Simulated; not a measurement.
Species: Sg0.1+. Configuration: [Xe] 4f(5/2: 6, 7/2: 7.9) 5d10 5f14 6s2 6p6 6d4 7s2 (fractional occupations, a model configuration). Calculated with a radial shooting solver on a logarithmic mesh with Libxc functionals: Dirac Kohn-Sham, BLYP, spin-unpolarised, spherical densities, finite nucleus; open shells fill j = l - 1/2 first; Fermi nuclear charge, rms radius 5.97 fm (estimated from 0.836 A^(1/3) + 0.57 fm).

Normalised radial functions P(r) = r R(r) (large component), r in bohr:

r	6s1/2	5f7/2	6d5/2
0.002685	0.1665	0.0000	0.0001
0.00315	0.1701	0.0000	0.0002
0.003668	0.1706	0.0000	0.0003
0.004304	0.1674	0.0000	0.0005
0.005051	0.1592	0.0000	0.0007
0.005927	0.1448	0.0000	0.0011
0.0069	0.1246	0.0001	0.0017
0.008097	0.0955	0.0001	0.0026
0.009502	0.0580	0.0003	0.0040
0.01115	0.0122	0.0005	0.0059
0.01298	-0.0378	0.0008	0.0087
0.01523	-0.0947	0.0015	0.0128
0.01788	-0.1514	0.0026	0.0185
0.02098	-0.2013	0.0045	0.0264
0.02442	-0.2346	0.0075	0.0365
0.02866	-0.2454	0.0127	0.0500
0.03363	-0.2224	0.0211	0.0668
0.03916	-0.1635	0.0337	0.0855
0.04595	-0.0628	0.0539	0.1066
0.05392	0.0667	0.0842	0.1267
0.06328	0.2016	0.1279	0.1416
0.07367	0.3028	0.1846	0.1458
0.08645	0.3423	0.2618	0.1338
0.1014	0.2820	0.3554	0.0996
0.119	0.1161	0.4585	0.0418
0.1386	-0.1075	0.5523	-0.0302
0.1626	-0.3377	0.6258	-0.1109
0.1909	-0.4642	0.6462	-0.1753
0.2222	-0.4136	0.5911	-0.1992
0.2607	-0.1659	0.4362	-0.1674
0.306	0.2032	0.1809	-0.0744
0.3591	0.5365	-0.1511	0.0603
0.418	0.6648	-0.4938	0.1905
0.4906	0.5083	-0.8230	0.2835
0.5757	0.0853	-1.0606	0.2928
0.6756	-0.4517	-1.1697	0.2048
0.7865	-0.8911	-1.1520	0.0469
0.9229	-1.1444	-1.0321	-0.1603
1.083	-1.1477	-0.8499	-0.3657
1.271	-0.9591	-0.6477	-0.5326
1.48	-0.6981	-0.4669	-0.6358
1.736	-0.4308	-0.3078	-0.6811
2.038	-0.2278	-0.1880	-0.6687
2.372	-0.1069	-0.1092	-0.6163
2.784	-0.0405	-0.0566	-0.5337
3.267	-0.0126	-0.0265	-0.4373
3.834	-0.0031	-0.0111	-0.3393
4.463	-0.0006	-0.0043	-0.2528
5.237	-0.0001	-0.0013	-0.1744
6.146	0.0000	-0.0003	-0.1117
7.212	0.0000	-0.0001	-0.0656
8.396	0.0000	0.0000	-0.0362
9.853	0.0000	0.0000	-0.0174

6s1/2: eigenvalue -89.845 eV, 5 radial nodes at r = 0.0116, 0.0498, 0.129, 0.281, 0.591 bohr, <r> = 1.08 bohr, 90 % of the charge inside 1.54 bohr. 5f7/2: eigenvalue -27.776 eV, 1 radial node at r = 0.335 bohr, <r> = 0.875 bohr, 90 % of the charge inside 1.36 bohr. 6d5/2 (empty): eigenvalue -3.373 eV, 3 radial nodes at r = 0.130, 0.335, 0.817 bohr, <r> = 2.50 bohr, 90 % of the charge inside 4.03 bohr.

The calculation behind this needed 0.24 s of wall time on one thread (processor not recorded).
